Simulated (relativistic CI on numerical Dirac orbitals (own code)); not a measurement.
Sensitivity of the levels of Rf XXII to α and to the nuclear radius

Computed by Dirac-Coulomb-Breit CI, separate exchange-only KLI orbitals for each configuration, derivatives by finite differences, unscaled Slater integrals, QED left out (own radial code, finite nucleus).

Configurations in the expansion (outside the closed core [Xe] 4f14 5d10): 5f3 6s2, 5f5, 5f4 6s, 5f 6s2 6p2, 5f2 6s2 6p, 5f 6s2 6d2, 5f2 6s2 6d, 5f 6s2 6p 6d. Levels of other configurations are missing.

With x = (α/α₀)² − 1 an excitation energy changes as ω = ω₀ + qx; K = 2q/ω₀ is the relative enhancement. Terms are leading LS components, so labels can repeat. The field-shift factor is F = δν/δ⟨r²⟩ for the transition from the lowest level.

Lowest level 5f3 6s2 4I°_9/2.

| Level | ω₀ (cm⁻¹) | q (cm⁻¹) | F (GHz/fm²) |
| --- | --- | --- | --- |
| 5f3 6s2 4F°_3/2 | 23021.3 | -9951 | 12.3 |
| 5f3 6s2 4I°_11/2 | 28884.2 | 28420 | 13.8 |
| 5f3 6s2 4G°_5/2 | 37409.3 | 650.1 | 2.51 |
| 5f3 6s2 2G°_9/2 | 43079.5 | 23130 | 16.8 |
| 5f3 6s2 4I°_13/2 | 46960.2 | 34520 | 19 |
| 5f3 6s2 4S°_3/2 | 49970.2 | 18540 | 25.1 |
| 5f3 6s2 4F°_5/2 | 50661.9 | 23760 | 17.6 |
| 5f3 6s2 2G°_7/2 | 52249.0 | 24730 | 18.1 |
| 5f3 6s2 2K°_15/2 | 59761.8 | 36880 | 18.3 |
| 5f3 6s2 4G°_7/2 | 61318.7 | 29720 | 15.2 |
| 5f3 6s2 2H°_11/2 | 69755.6 | 22920 | 28.6 |
| 5f3 6s2 4D°_1/2 | 70576.1 | 26130 | 17.3 |
| 5f3 6s2 4D°_3/2 | 70828.7 | 22580 | 21.2 |

At this charge energies of transitions that change n are usually good to better than 1 %, and those within a shell (Δn = 0) to a few per cent. Terms inside the open d or f shell come out 10 to 20 % too wide with unscaled integrals.

Which transition from the lowest level has the largest |K|?

5f3 6s2 4I°_11/2 at 28884.2 cm⁻¹, K = 1.97.
